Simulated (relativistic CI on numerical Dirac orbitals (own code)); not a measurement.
**U XLIV: computed level list**

Method of calculation: Dirac-Coulomb-Breit CI, KLI orbitals optimised for each configuration, model QED, unscaled Slater integrals (own radial code, finite nucleus).

Configurations in the expansion (outside the closed core [Ar] 3d10): 4s2.4p6.4d10.4f3, 4s2.4p6.4d9.4f4, 4s2.4p6.4d10.4f2.5s, 4s2.4p5.4d10.4f4, 4s2.4p6.4d10.4f2.5p, 4s2.4p6.4d10.4f.5s2, 4s.4p6.4d10.4f4, 4s2.4p6.4d10.4f.5s.5p, 4s2.4p6.4d10.4f2.5d, 4s2.4p6.4d9.4f3.5s, 4s2.4p6.4d9.4f2.5s2, 4s2.4p6.4d10.4f2.6s, 4s.4p6.4d10.4f2.5s2. Levels of other configurations are missing.

The lowest level is 4s2.4p6.4d10.4f3 4I°_9/2, with 64 % of that term; Hund's rules for 4s2.4p6.4d10.4f3 give 4I° with J = 9/2, in agreement.

| No. | Configuration | Term | J | E (cm⁻¹) | % | Next component (%) | jj configuration (%) |
| --- | --- | --- | --- | --- | --- | --- | --- |
| 1 | 4s2.4p6.4d10.4f3 | 4I° | 9/2 | 0 | 64 | 30 2H° | 4f5/2^3 (96) |
| 2 | 4s2.4p6.4d10.4f3 | 2D° | 3/2 | 60879 | 40 | 39 4F° | 4f5/2^3 (95) |
| 3 | 4s2.4p6.4d10.4f3 | 4G° | 5/2 | 97951 | 47 | 30 2F° | 4f5/2^3 (92) |
| 4 | 4s2.4p6.4d10.4f3 | 4I° | 11/2 | 101366 | 89 | 10 2H° | 4f5/2^2 4f7/2 (98) |
| 5 | 4s2.4p6.4d10.4f3 | 2G° | 9/2 | 134690 | 35 | 26 4I° | 4f5/2^2 4f7/2 (95) |
| 6 | 4s2.4p6.4d10.4f3 | 4I° | 13/2 | 150282 | 48 | 44 2K° | 4f5/2^2 4f7/2 (86) |
| 7 | 4s2.4p6.4d10.4f3 | 4F° | 5/2 | 156430 | 64 | 18 4G° | 4f5/2^2 4f7/2 (97) |
| 8 | 4s2.4p6.4d10.4f3 | 4S° | 3/2 | 158671 | 40 | 29 4F° | 4f5/2^2 4f7/2 (97) |
| 9 | 4s2.4p6.4d10.4f3 | 2G° | 7/2 | 159293 | 54 | 27 4F° | 4f5/2^2 4f7/2 (98) |
| 10 | 4s2.4p6.4d10.4f3 | 2K° | 15/2 | 179770 | 44 | 34 2L° | 4f5/2^2 4f7/2 (87) |
| 11 | 4s2.4p6.4d10.4f3 | 4G° | 7/2 | 184905 | 63 | 22 4F° | 4f5/2^2 4f7/2 (94) |
| 12 | 4s2.4p6.4d10.4f3 | 4D° | 1/2 | 206009 | 59 | 41 2P° | 4f5/2^2 4f7/2 (98) |
| 13 | 4s2.4p6.4d10.4f3 | 2H° | 11/2 | 206810 | 41 | 39 2I° | 4f5/2^2 4f7/2 (92) |
| 14 | 4s2.4p6.4d10.4f3 | 4D° | 3/2 | 207342 | 43 | 34 2D° | 4f5/2^2 4f7/2 (92) |
| 15 | 4s2.4p6.4d10.4f3 | 4D° | 5/2 | 207833 | 39 | 34 2D° | 4f5/2^2 4f7/2 (95) |
| 16 | 4s2.4p6.4d10.4f3 | 2H° | 9/2 | 221063 | 30 | 27 4G° | 4f5/2^2 4f7/2 (74) |
| 17 | 4s2.4p6.4d10.4f3 | 4I° | 13/2 | 232673 | 52 | 44 2K° | 4f5/2 4f7/2^2 (87) |
| 18 | 4s2.4p6.4d10.4f3 | 2H° | 9/2 | 261333 | 40 | 26 4G° | 4f5/2 4f7/2^2 (93) |
| 19 | 4s2.4p6.4d10.4f3 | 4I° | 15/2 | 266685 | 51 | 47 2L° | 4f5/2 4f7/2^2 (74) |
| 20 | 4s2.4p6.4d10.4f3 | 4F° | 7/2 | 268221 | 47 | 41 2G° | 4f5/2 4f7/2^2 (97) |
| 21 | 4s2.4p6.4d10.4f3 | 2H° | 11/2 | 270837 | 73 | 9 4G° | 4f5/2 4f7/2^2 (88) |
| 22 | 4s2.4p6.4d10.4f3 | 4S° | 3/2 | 280579 | 34 | 33 2D° | 4f5/2 4f7/2^2 (95) |
| 23 | 4s2.4p6.4d10.4f3 | 2D° | 5/2 | 297303 | 71 | 18 4F° | 4f5/2 4f7/2^2 (96) |
| 24 | 4s2.4p6.4d10.4f3 | 4D° | 7/2 | 302990 | 72 | 16 2F° | 4f5/2^2 4f7/2 (53) |
| 25 | 4s2.4p6.4d10.4f3 | 2H° | 9/2 | 303674 | 47 | 31 4G° | 4f5/2 4f7/2^2 (87) |
| 26 | 4s2.4p6.4d10.4f3 | 4G° | 11/2 | 311584 | 43 | 35 2I° | 4f5/2 4f7/2^2 (94) |
| 27 | 4s2.4p6.4d10.4f3 | 2P° | 1/2 | 314094 | 59 | 41 4D° | 4f5/2 4f7/2^2 (98) |
| 28 | 4s2.4p6.4d10.4f3 | 2I° | 13/2 | 320181 | 88 | 11 2K° | 4f5/2 4f7/2^2 (98) |
| 29 | 4s2.4p6.4d10.4f3 | 2L° | 17/2 | 327117 | 100 |  | 4f5/2 4f7/2^2 (100) |
| 30 | 4s2.4p6.4d10.4f3 | 2D° | 3/2 | 331148 | 47 | 37 4D° | 4f5/2 4f7/2^2 (95) |
| 31 | 4s2.4p6.4d10.4f3 | 2F° | 5/2 | 344274 | 50 | 31 4D° | 4f5/2 4f7/2^2 (97) |
| 32 | 4s2.4p6.4d10.4f3 | 2G° | 9/2 | 372420 | 72 | 12 4F° | 4f5/2 4f7/2^2 (50) |
| 33 | 4s2.4p6.4d10.4f3 | 2K° | 15/2 | 373301 | 55 | 27 4I° | 4f7/2^3 (86) |
| 34 | 4s2.4p6.4d10.4f3 | 2G° | 7/2 | 379149 | 44 | 42 2F° | 4f5/2 4f7/2^2 (56) |
| 35 | 4s2.4p6.4d10.4f3 | 2F° | 7/2 | 396081 | 57 | 31 2G° | 4f5/2 4f7/2^2 (85) |
| 36 | 4s2.4p6.4d10.4f3 | 2G° | 9/2 | 406558 | 61 | 26 2H° | 4f7/2^3 (55) |
| 37 | 4s2.4p6.4d10.4f3 | 2D° | 3/2 | 420066 | 46 | 37 2P° | 4f7/2^3 (97) |
| 38 | 4s2.4p6.4d10.4f3 | 2H° | 11/2 | 420151 | 54 | 29 4G° | 4f7/2^3 (92) |
| 39 | 4s2.4p6.4d10.4f3 | 2D° | 5/2 | 438646 | 56 | 26 2F° | 4f7/2^3 (59) |
| 40 | 4s2.4p6.4d10.4f3 | 2F° | 5/2 | 527700 | 89 | 7 2D° | 4f5/2 4f7/2^2 (61) |
| 41 | 4s2.4p6.4d10.4f3 | 2F° | 7/2 | 537032 | 70 | 20 2G° | 4f7/2^3 (81) |
| 42 | 4d9.4f4(3H) | 4H | 9/2 | 2375155 | 21 | 17 6I | 4d5/2^5 4f5/2^4 (89) |
| 43 | 4d9.4f4(5I) | 6H | 7/2 | 2386367 | 22 | 21 4H | 4d5/2^5 4f5/2^4 (83) |
| 44 | 4d9.4f4(5I) | 6H | 5/2 | 2408042 | 30 | 22 6G | 4d5/2^5 4f5/2^4 (79) |
| 45 | 4d9.4f4(3H) | 4I | 11/2 | 2409184 | 20 | 17 6K | 4d5/2^5 4f5/2^4 (82) |

Energies count from the lowest computed level; ° marks odd parity. Percentages are summed over parent terms; the parents shown are those of the largest component, closed shells are left out there. Filled j subshells are mostly left out of the jj labels.

The mean weight of the leading LS term, summed over parents, in these 45 levels is 53 %, and that of the leading jj configuration (from the same eigenvectors) 87 %, so the LS labels are nominal.

At this charge energies of transitions that change n are usually good to better than 1 %, and those within a shell (Δn = 0) to a few per cent.

LS names give the leading component of a level, which can be under half, so a name can repeat, a term be missing and a line seem to break the LS rules.

Run time: the run behind this took 2.4 s on one thread (processor not recorded).
